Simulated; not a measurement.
Species: N IV. Configuration: [He] 2s2. Calculated with a radial shooting solver on a logarithmic mesh with Libxc functionals: scalar-relativistic Kohn-Sham, exchange-only r2SCAN, spin-polarised, spherical densities, finite nucleus; meta-GGA in the generalised Kohn-Sham scheme; Fermi nuclear charge, rms radius 2.5582 fm.

Normalised radial functions P(r) = r R(r), r in bohr:

```
   r/bohr * 1s, o 2p (the largest magnitude, 1.88, reaches the edge; | marks zero, & curves that meet)
  0.01939 o                *
  0.02628 o                      *
  0.03533 o                           *
   0.0475 |o                                 *
  0.06386 |o                                        *
  0.08654 | o                                              *
   0.1164 |   o                                                 *
   0.1564 |     o                                                *
    0.212 |        o                                         *
    0.285 |            o                             *
   0.3832 |                 o           *
   0.5152 |                *     o
   0.6983 |      *                   o
   0.9388 | *                        o
    1.262 *                      o
    1.711 *              o
      2.3 *      o
    3.092 * o
```

1s: eigenvalue -454.91 eV, 0 radial nodes, <r> = 0.228 bohr, 90 % of the charge inside 0.408 bohr. 2p (empty): eigenvalue -55.175 eV, 0 radial nodes, <r> = 1.05 bohr, 90 % of the charge inside 1.71 bohr.

Cost: the run behind this took 0.1 s of wall time on one thread (processor not recorded).
